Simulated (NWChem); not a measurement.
# CH₈AlP; SMILES of its parts P.[CH3][AlH2]

```xyz
11

Al    -0.8190     0.8281    -0.1018
H     -1.7776     0.7943     1.1869
H     -1.4947     0.5119    -1.5246
C      0.8377     1.9035    -0.0406
H      0.5866     2.9703    -0.1778
H      1.5506     1.6449    -0.8411
H      1.3658     1.8286     0.9246
P      0.0870    -1.5388     0.2393
H      0.7799    -1.8716     1.4319
H      1.0033    -2.0920    -0.6922
H     -0.8621    -2.5920     0.2486
```
Atoms are numbered in this order, from 1.

Level: PBE0/def2-SVP (NWChem), optimised geometry, unscaled harmonic frequencies. 

Problem. List the harmonic frequencies with IR intensities, and the thermochemistry.

Solution. 
```csv
frequency (cm⁻¹),IR intensity (km/mol)
91,0.7
108,0.1
115,0.1
210,0.5
234,2.7
333,19.0
400,21.3
521,3.2
561,48.6
625,64.5
713,437.5
741,79.3
767,208.8
990,32.1
1114,6.5
1116,10.4
1208,19.1
1427,0.5
1430,2.1
1857,279.8
1867,139.9
2465,20.2
2488,15.8
2494,13.2
3038,8.0
3130,7.8
3145,10.4
```

| Quantity | Result |
|---|---|
| zero-point energy | 47.4 kcal/mol |
| thermal correction to the enthalpy at 298.15 K (with zero-point energy) | 52.8 kcal/mol |
| heat capacity Cv | 25.4 cal/(mol K) |
| entropy at 298.15 K and 1 atm (symmetry number 1) | 83.6 cal/(mol K) |
| dipole moment | 4.20 D |

Rigid rotor and harmonic oscillator; modes under 100 cm⁻¹ make the entropy uncertain.
